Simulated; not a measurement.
C3H9O2 (SMILES CC([OH2+])CO), charge +1, singlet, geometry from GFN2-xTB.

Here is a job for the program.
Input:
```yaml
crystal:
  periodic: [false, false, false]
  atoms:
    - {symbol: C, position_ang: [0.88096515, -1.31356372, 1.08437026]}
    - {symbol: C, position_ang: [0.47817047, -0.43311598, -0.07346320]}
    - {symbol: O, position_ang: [0.89052902, 0.96818331, 0.20113453]}
    - {symbol: C, position_ang: [-1.04045088, -0.30418804, -0.27166610]}
    - {symbol: O, position_ang: [-1.20882763, 0.94281853, -0.93845773]}
    - {symbol: H, position_ang: [0.47239610, -0.93190040, 2.01595391]}
    - {symbol: H, position_ang: [1.96219745, -1.37075831, 1.17191929]}
    - {symbol: H, position_ang: [0.50036070, -2.31791870, 0.92489965]}
    - {symbol: H, position_ang: [0.95009135, -0.75251594, -1.00657077]}
    - {symbol: H, position_ang: [1.75497521, 1.18686486, -0.19095668]}
    - {symbol: H, position_ang: [0.10483744, 1.45168314, -0.27859208]}
    - {symbol: H, position_ang: [-1.55023179, -0.29765239, 0.69751965]}
    - {symbol: H, position_ang: [-1.41975037, -1.13193438, -0.87449156]}
    - {symbol: H, position_ang: [-2.14059578, 1.18132399, -0.99654137]}
basis:
  gaussian:
    orbitals: STO-3G
total_charge: 1
magnetization: {spin_polarized: false}
correlation: {method: ccsd_t, diis_vectors: 2}
```

Q: Estimate the coupled-cluster correlation energy (without the perturbative part) that CCSD(T)/STO-3G run with an electronic-structure code returns for this input.

A: -0.3084 Eh

Q: Give the MP2 correlation energy at the level CCSD(T)/STO-3G.

A: -0.2390 Eh

Q: What T1 diagnostic does CCSD(T)/STO-3G give?

A: 0.007

Q: Predict the total energy from CCSD(T)/STO-3G.

A: -265.2718 Eh

Q: What is the computed number of basis functions (CCSD(T)/STO-3G)?

A: 34
